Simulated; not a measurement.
# One elementary step

Start structure (BSiH$_{5}$Cl$_{2}$O, closed shell), relaxed at PBE0-D4/def2-TZVP:

| atom | x (Å) | y (Å) | z (Å) |
| --- | --- | --- | --- |
| B1 | -0.1419 | -0.6328 | -0.0914 |
| Si2 | 1.2980 | 0.7903 | -0.0942 |
| Cl3 | -0.5206 | -1.3376 | -1.7386 |
| Cl4 | 0.0318 | -1.8913 | 1.2274 |
| H5 | -2.1953 | -0.1004 | -0.4245 |
| O6 | -1.5898 | 0.0841 | 0.3122 |
| H7 | 0.9947 | 1.8644 | -1.0830 |
| H8 | 1.4290 | 1.4295 | 1.2466 |
| H9 | 2.6072 | 0.1813 | -0.4520 |
| H10 | -1.9133 | -0.3876 | 1.0973 |

The step: BSiH₃Cl₂ ([SiH3][B]([Cl])[Cl]) + H₂O → BHCl₂O ([OH][B]([Cl])[Cl]) + SiH₄; bonds formed: Si2–H5; dative contacts that become bonds: B1–O6; bonds broken: B1–Si2, H5–O6. Program: an electronic-structure code. Basis: def2-TZVPP and def2-QZVPP. Cores are frozen in the correlated methods. Extrapolation: Hartree–Fock as exp(−7.88 √X), correlation as X^−2.97. Energies below are by CCSD(T) at an estimated basis limit (MP2 extrapolated from triple and quadruple zeta, plus CCSD(T) − MP2 in triple zeta).

Problem. What are the electronic barrier and the energy of the step, from the start structure to the end structure? (To be estimated.)

Solution. By the calculation: Barrier 128.6 kJ/mol; step energy -110.5 kJ/mol (downhill); reverse barrier, their difference, 239.1 kJ/mol. Barrier and step energy count from the start structure, the reverse barrier from the end structure.

The saddle point: One imaginary mode of 1371i cm⁻¹.
```csv
pair,start (Å),saddle (Å),end (Å)
B1–O6,1.67,1.55,1.34
Si2–H5,3.62,1.90,1.49
B1–Si2,2.02,2.22,3.88
H5–O6,0.97,1.23,3.23
```

Zero-point energy (harmonic, PBE0-D4): ZPE is 149.6 kJ/mol at the start and 137.3 kJ/mol at the saddle, so the barrier goes from 128.6 to 116.2 kJ/mol.

No T1 diagnostic of these runs exceeds 0.012.

Labels in which every atom is bracketed show which atoms are joined, not bond orders.

For scale, one of the runs: CCSD(T)/def2-TZVPP, 258 basis functions, launched by `dft run in.yaml --threads 8 --pin off --events-out ev --progress --plain --max-ram 19148MiB`. Time: 75 s of wall clock on 8 CPU threads of an Intel Xeon Platinum 8175M; the host was shared. Peak host memory: 5.6 GiB.
